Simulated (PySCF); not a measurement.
# A survey of ¹⁷O NMR shifts

- structure optimised with GFN2-xTB
- shielding tensors at PBE0/pcSseg-1 (GIAO)
- program: PySCF
- in vacuum, relativity neglected, one conformer, equivalent nuclei averaged

Shieldings were converted by a linear fit to measured shifts: ¹⁷O: δ = 266.70 − 0.911σ (rms 10.7 ppm, 155 shifts, 12.2 ppm with the 3 outliers that the fit left out vs liquid water, solution or neat liquid). Occasional misses reach two or three times the rms, and more in compound classes unlike the fitted ones.

**Question.** Give the ¹⁷O shifts of `CCC(C)(C)[P@@H](=S)CO`, `CO[Si@H](N)SC`, `O=C1CCCO1`, `COC[P@H](=O)C1=CCCC1`, `C/C(=C/C=O)O[SiH2]CF`, `CC[P@@]1(=O)CC=C(OC)C1`, `C[C@@H]1OCC1=O`, `C=COC(C)=O`, `C=CC(=O)OC`.

**Answer.** 
| compound | environment | δ (ppm) |
| --- | --- | --- |
| CCC(C)(C)[P@@H](=S)CO | alcohol oxygen | -32.7 |
| CO[Si@H](N)SC | oxygen bonded to C, Si | -21.3 |
| [O:1]=[C:2]1[CH2:3][CH2:4][CH2:5][O:6]1 | O1: ester carbonyl oxygen | 356.1 |
| [O:1]=[C:2]1[CH2:3][CH2:4][CH2:5][O:6]1 | O6: ester alkoxy oxygen | 159.6 |
| [CH3:1][O:2][CH2:3][P@H:4](=[O:5])[C:6]1=[CH:7][CH2:8][CH2:9][CH2:10]1 | O5: P=O oxygen | 39.0 |
| [CH3:1][O:2][CH2:3][P@H:4](=[O:5])[C:6]1=[CH:7][CH2:8][CH2:9][CH2:10]1 | O2: ether oxygen | -29.2 |
| [CH3:1]/[C:2](=[CH:3]/[CH:4]=[O:5])[O:6][SiH2:7][CH2:8][F:9] | O5: aldehyde oxygen | 573.5 |
| [CH3:1]/[C:2](=[CH:3]/[CH:4]=[O:5])[O:6][SiH2:7][CH2:8][F:9] | O6: oxygen bonded to C, Si | 68.1 |
| [CH3:1][CH2:2][P@@:3]1(=[O:4])[CH2:5][CH:6]=[C:7]([O:8][CH3:9])[CH2:10]1 | O8: ether oxygen | 69.6 |
| [CH3:1][CH2:2][P@@:3]1(=[O:4])[CH2:5][CH:6]=[C:7]([O:8][CH3:9])[CH2:10]1 | O4: P=O oxygen | 60.7 |
| [CH3:1][C@@H:2]1[O:3][CH2:4][C:5]1=[O:6] | O6: ketone oxygen | 554.6 |
| [CH3:1][C@@H:2]1[O:3][CH2:4][C:5]1=[O:6] | O3: ether oxygen | -21.4 |
| [CH2:1]=[CH:2][O:3][C:4]([CH3:5])=[O:6] | O6: ester carbonyl oxygen | 368.8 |
| [CH2:1]=[CH:2][O:3][C:4]([CH3:5])=[O:6] | O3: ester alkoxy oxygen | 197.4 |
| [CH2:1]=[CH:2][C:3](=[O:4])[O:5][CH3:6] | O4: ester carbonyl oxygen | 334.2 |
| [CH2:1]=[CH:2][C:3](=[O:4])[O:5][CH3:6] | O5: ester alkoxy oxygen | 137.9 |

Run times: 9 timed runs behind this (PBE0/pcSseg-1 NMR shielding; inputs of 12 to 24 atoms) took 10 s to 3.3 min of wall time each (median 19 s), on one thread of Arm Neoverse V1 or Arm Neoverse V2 (where recorded). Some hosts were shared, so the times are rough.
